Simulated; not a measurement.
The germanium ion Ge+, 31 electrons, occupied as [Ar] 3d10 4s2 4p1. All-electron calculation, Dirac Kohn-Sham, PBEsol, spin-unpolarised, spherical densities, point nucleus; open shells are shared between the two j in proportion to 2j + 1; speed of light set to 171.295 atomic units (1.25 times the physical value, a model run). Program: a radial shooting solver on a logarithmic mesh with Libxc functionals.

Spin-orbit splittings of the eigenvalues, e(l+1/2) - e(l-1/2), with zeta = 2 splitting/(2l+1) and mean radii in bohr:

| shell | occ. | splitting (eV) | zeta (eV) | <r> j=l-1/2 | <r> j=l+1/2 |
|---|---|---|---|---|---|
| 2p | 6 | 20.14 | 13.43 | 0.1828 | 0.1851 |
| 3p | 6 | 2.700 | 1.800 | 0.6444 | 0.6513 |
| 3d | 10 | 0.3765 | 0.1506 | 0.7318 | 0.7351 |
| 4p | 1 | 0.1564 | 0.1043 | 2.528 | 2.552 |

Run time: the calculation behind this took 0.15 s on one thread of Arm Neoverse N1. The host was shared with other jobs, which can slow a run.
